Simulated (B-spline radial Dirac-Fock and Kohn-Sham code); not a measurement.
# Core and valence levels of No¹⁰⁺

System: No¹⁰⁺, 1s2 2s2 2p6 3s2 3p6 3d10 4s2 4p6 4d10 4f14 5s2 5p6 5d10 5f6 6s2 6p6; nuclear rms radius 5.8989 fm (A = 259).

Calculated with a radial finite-basis atomic code, using Dirac-Fock ΔSCF + Breit + QED. The model has no electron correlation. Energies are counted from the vacuum level.

All terms are in eV, carry their sign (relaxation lowers the binding energy) and add up to the binding energy; ⟨r⟩ is the mean radius of the orbital in the initial state.

```
  subshell  −ε (Koopmans)  relaxation    Gaunt  retardation      QED  binding energy  ⟨r⟩ (bohr)
    K (1s)       150579.9     -111.53  -768.69        75.02  -372.06        149402.7       0.012
   L1 (2s)        29659.9      -64.73   -99.39         8.10   -66.07         29437.8       0.048
L2 (2p1/2)        28694.1      -71.53  -165.64        14.12    -8.95         28462.1       0.038
L3 (2p3/2)        22203.1      -62.87   -98.24        24.90    -9.40         22057.5       0.050
   M1 (3s)         7964.4      -35.41   -20.70         1.79   -15.40          7894.6       0.125
M2 (3p1/2)         7520.5      -37.35   -33.91         2.26    -2.55          7448.9       0.117
M3 (3p3/2)         5971.9      -32.64   -19.55         5.22    -2.64          5922.3       0.138
M4 (3d3/2)         5289.6      -36.79   -14.90         1.52     0.99          5240.5       0.118
M5 (3d5/2)         4999.0      -35.33   -10.55         1.66     0.31          4955.0       0.124
   N1 (4s)         2336.1      -15.49    -5.08         0.44    -4.23          2311.7       0.270
N2 (4p1/2)         2127.8      -15.81    -8.40         0.52    -0.59          2103.6       0.267
N3 (4p3/2)         1698.5      -13.43    -4.33         1.31    -0.64          1681.4       0.305
N4 (4d3/2)         1372.4      -13.95    -2.67         0.22     0.32          1356.4       0.298
N5 (4d5/2)         1296.7      -13.29    -1.59         0.27     0.14          1282.3       0.309
N6 (4f5/2)          867.4      -14.60    -0.15        -0.12     0.32           852.8       0.291
N7 (4f7/2)          846.4      -14.24     0.35        -0.11     0.25           832.6       0.296
   O1 (5s)          703.8       -5.27    -1.23         0.10    -1.14           696.3       0.546
O2 (5p1/2)          613.7       -5.08    -2.02         0.10    -0.12           606.6       0.560
O3 (5p3/2)          499.1       -3.99    -0.93         0.32    -0.14           494.4       0.635
O4 (5d3/2)          362.8       -3.55    -0.40         0.02     0.11           359.0       0.684
O5 (5d5/2)          345.0       -3.28    -0.16         0.04     0.06           341.7       0.707
 O6,7 (5f)          191.4       -2.22     0.20        -0.04     0.07           189.4       0.853
   P1 (6s)          240.0       -0.83    -0.30         0.02    -0.30           238.6       1.099
P2 (6p1/2)          204.8       -0.79    -0.47         0.02    -0.02           203.5       1.162
P3 (6p3/2)          176.2       -0.52    -0.21         0.08    -0.03           175.5       1.312
```

For the deepest level, K (1s), the Breit terms make up -0.464 % of the binding energy, QED -0.249 % and orbital relaxation -0.075 %.

Spin-orbit splittings: 2p 6404.6 eV, 3p 1526.6 eV, 3d 285.4 eV, 4p 422.2 eV, 4d 74.11 eV, 4f 20.22 eV, 5p 112.2 eV, 5d 17.33 eV.

Going to the tabulated ground configuration of the next ion removes an electron from O6,7 (5f), computed at 189.4 eV. NIST lists 187 ± 2.4 eV as the ionisation energy of this species (theoretical), -2.38 eV from the computed value, within the stated uncertainty.
